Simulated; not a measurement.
Question: Coulomb parameter of the 4d shell of the technetium ion Tc+ in the model configuration [Kr] 4d5 5s1, as a second difference U = [E(n + 0.5) + E(n - 0.5) - 2 E(n)] / (0.5)^2 with all orbitals relaxed. "Bare": the charge of the atom changes with n. "Screened": the 5s shell takes up the change at fixed total charge, which measures U(4d,4d) + U(5s,5s) - 2 U(4d,5s). Method: Dirac Kohn-Sham, PBE, spin-unpolarised, spherical densities, finite nucleus; open shells are shared between the two j in proportion to 2j + 1; Fermi nuclear charge, rms radius 4.4112 fm; computed with a radial shooting solver on a logarithmic mesh with Libxc functionals. Estimate both.

Answer: U(bare) = 10.690 eV, U(screened by 5s) = 1.501 eV.

Cost: 5 timed runs behind this took 0.11 s of wall time each, on one thread (processor not recorded).
